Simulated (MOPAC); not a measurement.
MOPAC input (PM6):

```
PM6 1SCF GEO-OK AUX(PRECISION=9) THREADS=1
H3FO

F     0.49065300 1    0.33242800 1   -1.27118100 1
H     0.09685300 1    0.12889200 1   -0.43710100 1
O    -0.50155700 1   -0.26962000 1    1.09288300 1
H    -0.39575300 1   -1.19933900 1    1.32351200 1
H    -0.10452400 1    0.23555300 1    1.81116200 1
```

Output:

```
 *******************************************************************************
 **                                                                           **
 **                              MOPAC v23.2.5                                **
 **                                                                           **
 *******************************************************************************
 ** MOPAC's Digital Object Identifier: https://doi.org/10.5281/zenodo.6511958 **
 **                                                                           **
 ** Please cite the open-source release paper for use of this MOPAC version:  **
 ** J. E. Moussa and J. J. P. Stewart (2026)                                  **
 ** MOPAC: An open-source semiempirical molecular orbital program             **
 ** J. Open Source Softw., 11(119), 8025, https://doi.org/10.21105/joss.08025 **
 *******************************************************************************

                              PM6 CALCULATION RESULTS

 *******************************************************************************
 *  PM6        - The PM6 Hamiltonian to be used
 *  GEO-OK     - OVERRIDE INTERATOMIC DISTANCE AND OTHER SAFETY CHECKS
 *  1SCF       - DO 1 SCF AND THEN STOP
 *  AUX        - OUTPUT AUXILIARY INFORMATION
 *******************************************************************************
PM6 1SCF GEO-OK AUX(PRECISION=9) THREADS=1
 H3FO

   ATOM   CHEMICAL          X               Y               Z
  NUMBER   SYMBOL      (ANGSTROMS)     (ANGSTROMS)     (ANGSTROMS)

     1       F          0.49065300  *   0.33242800  *  -1.27118100  *
     2       H          0.09685300  *   0.12889200  *  -0.43710100  *
     3       O         -0.50155700  *  -0.26962000  *   1.09288300  *
     4       H         -0.39575300  *  -1.19933900  *   1.32351200  *
     5       H         -0.10452400  *   0.23555300  *   1.81116200  *

          CARTESIAN COORDINATES

    NO.       ATOM           X           Y           Z

     1         F          0.4907      0.3324     -1.2712
     2         H          0.0969      0.1289     -0.4371
     3         O         -0.5016     -0.2696      1.0929
     4         H         -0.3958     -1.1993      1.3235
     5         H         -0.1045      0.2356      1.8112

 General Reference for PM6:
 "Optimization of Parameters for Semiempirical Methods V: Modification of NDDO Approximations
 and Application to 70 Elements", J. J. P. Stewart, J. Mol. Mod., 13, 1173-1213 (2007)
 URL: https://link.springer.com/article/10.1007/s00894-007-0233-4

           Empirical Formula: H3 O F  =     5 atoms

      MOLECULAR POINT GROUP   :   Cs

      RHF CALCULATION, NO. OF DOUBLY OCCUPIED LEVELS = 8

 -------------------------------------------------------------------------------
 PM6 1SCF GEO-OK AUX(PRECISION=9) THREADS=1
 H3FO

     1SCF WAS SPECIFIED, SO BFGS WAS NOT USED
     SCF FIELD WAS ACHIEVED

                              PM6 CALCULATION
                                                       MOPAC v23.2.5 Linux

          FINAL HEAT OF FORMATION =       -121.70444 KCAL/MOL =    -509.21138 KJ/MOL

          COSMO AREA              =         69.57 SQUARE ANGSTROMS
          COSMO VOLUME            =         46.81 CUBIC ANGSTROMS

          IONIZATION POTENTIAL    =         12.606754 EV
          HOMO LUMO ENERGIES (EV) =        -12.607  2.994
          NO. OF FILLED LEVELS    =          8
          MOLECULAR WEIGHT        =         38.0215         POINT GROUP:  Cs

          MOLECULAR DIMENSIONS (Angstroms)

            Atom       Atom       Distance
            H     5    F     1     3.14077
            H     4    F     1     1.49592
            O     3    H     5     0.37626

          SCF CALCULATIONS        =          1

   ATOM   CHEMICAL          X               Y               Z
  NUMBER   SYMBOL      (ANGSTROMS)     (ANGSTROMS)     (ANGSTROMS)

     1       F          0.49065300  *   0.33242800  *  -1.27118100  *
     2       H          0.09685300  *   0.12889200  *  -0.43710100  *
     3       O         -0.50155700  *  -0.26962000  *   1.09288300  *
     4       H         -0.39575300  *  -1.19933900  *   1.32351200  *
     5       H         -0.10452400  *   0.23555300  *   1.81116200  *

                             CARTESIAN COORDINATES

   1    F        0.490653000     0.332428000    -1.271181000
   2    H        0.096853000     0.128892000    -0.437101000
   3    O       -0.501557000    -0.269620000     1.092883000
   4    H       -0.395753000    -1.199339000     1.323512000
   5    H       -0.104524000     0.235553000     1.811162000

           Empirical Formula: H3 O F  =     5 atoms

      MOLECULAR POINT GROUP   :   Cs

                  EIGENVALUES
 -39.79400 -30.98358 -19.54787 -17.16150 -15.00573 -15.00503 -14.75938 -12.60675
   2.99419   5.16574   5.63451

              NET ATOMIC CHARGES AND DIPOLE CONTRIBUTIONS

  ATOM NO.   TYPE          CHARGE      No. of ELECS.   s-Pop       p-Pop
    1          F          -0.333258        7.3333     1.96257     5.37069
    2          H           0.301669        0.6983     0.69833
    3          O          -0.607891        6.6079     1.76744     4.84045
    4          H           0.319740        0.6803     0.68026
    5          H           0.319740        0.6803     0.68026
 DIPOLE           X         Y         Z       TOTAL
 POINT-CHG.     0.051    -1.038     3.025     3.198
 HYBRID         0.106    -0.180     0.466     0.511
 SUM            0.157    -1.218     3.491     3.701

          ATOMIC ORBITAL ELECTRON POPULATIONS

     Atom    s        px        py        pz
    1  F   1.96257   1.89017   1.97086   1.50966
    2  H   0.69833
    3  O   1.76744   1.87715   1.36138   1.60191
    4  H   0.68026
    5  H   0.68026

 **********************
 *                    *
 * JOB ENDED NORMALLY *
 *                    *
 **********************

 == MOPAC DONE ==
```

The geometry given is a B3LYP-D3(BJ)/def2-TZVP minimum.
